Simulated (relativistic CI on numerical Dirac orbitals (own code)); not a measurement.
Sensitivity of the levels of Md LXXXV to α and to the nuclear radius

Calculated at this level of theory: Dirac-Coulomb-Breit CI, orbitals from a KLI potential per configuration, derivatives by finite differences, unscaled Slater integrals, QED left out (own radial code, finite nucleus).

Configurations in the expansion (outside the closed core [Ne]): 3s²3p⁵, 3s²3p⁴3d, 3s3p⁶, 3s²3p³3d², 3s3p⁵3d, 3p⁵3d², 3s3p⁴3d², 3p⁶3d. Levels of other configurations are missing.

With x = (α/α₀)² − 1 an excitation energy changes as ω = ω₀ + qx; K = 2q/ω₀ is the relative enhancement. Terms are leading LS components, so labels can repeat. The field-shift factor is F = δν/δ⟨r²⟩ for the transition from the lowest level.

Lowest level 3s²3p⁵ ²P°3/2.

```
           Level  ω₀ (cm⁻¹)   q (cm⁻¹)  F (GHz/fm²)
  3s²3p⁴3d ²D3/2    2910214     314200          229
  3s²3p⁴3d ⁴D5/2    2994185     312000          237
  3s²3p⁴3d ⁴P1/2    3005048     322300          198
  3s²3p⁴3d ²F7/2    3007865     284300          242
  3s²3p⁴3d ²D3/2    3275506     326900          256
  3s²3p⁴3d ²F7/2    5595963  3.094e+06          578
  3s²3p⁴3d ⁴F9/2    5614528  3.081e+06          600
  3s²3p⁴3d ²P1/2    5736520  3.135e+06          453
3s²3p³3d² ⁴F°3/2    5975381     650000          531
  3s²3p⁴3d ²D5/2    5979812  3.127e+06          589
3s²3p³3d² ²F°5/2    6055628     647000          517
3s²3p³3d² ²G°7/2    6058911     625600          542
3s²3p³3d² ⁴D°1/2    6065827     658200          487
```

At this charge energies of transitions that change n are usually good to better than 1 %, and those within a shell (Δn = 0) to a few per cent.

Q: Which transition from the lowest level has the largest |K|?

A: 3s²3p⁴3d ²F7/2 at 5595963 cm⁻¹, K = 1.11.
